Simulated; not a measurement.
Db3+, 102 electrons, occupied as [Rn] 5f12.5 6d2 7s1 7p0.5 (fractional occupations, a model configuration).

Method: scalar-relativistic Kohn-Sham, SCAN, spin-polarised, spherical densities, finite nucleus; open shells are filled with parallel spins first (spin-orbit coupling, left out, can overturn this in heavy ions); meta-GGA in the generalised Kohn-Sham scheme; Fermi nuclear charge, rms radius 5.96 fm (estimated from 0.836 A^(1/3) + 0.57 fm); computed with a radial shooting solver on a logarithmic mesh with Libxc functionals.

Energy parts (hartree):
part                        energy
total                  -39450.7277
kinetic                 49660.2851
electron-nucleus      -102701.6893
Hartree                 14193.6113
exchange-correlation     -602.9348

Orbitals (lengths in bohr, moments of r in powers of bohr; <r^-3> diverges for s and p1/2):
| orbital | occ. | eigenvalue (hartree) | <1/r> | <r^-3> |
|---|---|---|---|---|
| 1s up | 1 | -5947.174 | 159.7 | - |
| 1s down | 1 | -5947.173 | 159.7 | - |
| 2s up | 1 | -1176.577 | 37.76 | - |
| 2s down | 1 | -1176.574 | 37.76 | - |
| 2p up | 3 | -922.2761 | 28.73 | 85430 |
| 2p down | 3 | -922.2728 | 28.73 | 85430 |
| 3s up | 1 | -311.1181 | 13.67 | - |
| 3s down | 1 | -311.1084 | 13.67 | - |
| 3p up | 3 | -242.3458 | 11.20 | 21880 |
| 3p down | 3 | -242.3341 | 11.20 | 21880 |
| 3d up | 5 | -194.5329 | 10.19 | 2100 |
| 3d down | 5 | -194.5207 | 10.19 | 2100 |
| 4s up | 1 | -86.82481 | 5.986 | - |
| 4s down | 1 | -86.81442 | 5.986 | - |
| 4p up | 3 | -64.45166 | 5.046 | 6163 |
| 4p down | 3 | -64.44308 | 5.045 | 6162 |
| 4d up | 5 | -46.14455 | 4.534 | 553.4 |
| 4d down | 5 | -46.13364 | 4.534 | 553.4 |
| 4f up | 7 | -28.29809 | 4.186 | 128.8 |
| 4f down | 7 | -28.28187 | 4.186 | 128.8 |
| 5s up | 1 | -22.04884 | 2.792 | - |
| 5s down | 1 | -21.99858 | 2.795 | - |
| 5p up | 3 | -14.78501 | 2.348 | 1653 |
| 5p down | 3 | -14.72481 | 2.349 | 1656 |
| 5d up | 5 | -8.31615 | 1.995 | 128.8 |
| 5d down | 5 | -8.25396 | 1.996 | 128.9 |
| 6s up | 1 | -4.47968 | 1.220 | - |
| 6s down | 1 | -4.42775 | 1.223 | - |
| 6p up | 3 | -2.70159 | 0.9447 | 279.1 |
| 6p down | 3 | -2.63192 | 0.9557 | 286.8 |
| 5f up | 7 | -2.37087 | 1.508 | 19.15 |
| 5f down | 5.5 | -2.31034 | 1.509 | 19.19 |
| 6d up | 2 | -1.26035 | 0.6608 | 12.99 |
| 7s up | 1 | -1.23360 | 0.5170 | - |
| 7p up | 0.5 | -0.81850 | 0.4078 | 55.20 |

The highest occupied level is 7p up at -22.273 eV. The density falls to 0.001 e/bohr^3 at r = 4.07 bohr. The spin density at the nucleus is 1085 e/bohr^3 (1s 3, 2s -3, 3s -11, 4s 24, 5s -64, 6s -19, 7s 1155).

Empty levels of this run are not shown, since the potential may be unsettled where no density lies.

Run time: the run behind this took 0.43 s on one thread of Arm Neoverse N1. The host was shared with other jobs, which can slow a run.
